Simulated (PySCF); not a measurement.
## Electron correlation in Fm⁹⁵⁺ (fermium, charge +95)

[He] 2s2 2p1, 2P determinant. Computed with PySCF 2.14 in an uncontracted even-tempered set (18 s from 89 bohr⁻², ratio 2.2; 13 p from 120 bohr⁻², ratio 2.2; 5 d from 420 bohr⁻², ratio 2.4; 5 f from 630 bohr⁻², ratio 2.4; 4 g from 950 bohr⁻², ratio 2.4), with the spin-free X2C one-electron Hamiltonian (Gaussian nucleus). Frozen: nothing; 5 electrons correlated; the 8 highest virtual orbitals of each spin left out.

MP2 pair energies summed by pair of shells (mhartree):

```csv
pair,energy,share (%)
1s-1s,-94.61,34.3
2s-2s,-85.92,31.2
2s-2p,-43.50,15.8
1s-2s,-40.00,14.5
1s-2p,-11.70,4.2
```

Total MP2 correlation energy: -275.74 mhartree.

At this charge the one-electron X2C treatment keeps the bare 1/r₁₂, with no two-electron picture change or Breit term. That inflates the 1s pair energies well beyond their four-component values; and a scalar Hamiltonian misses the large spin-orbit splitting of the p shells, which matters for ns² → np² pairs.
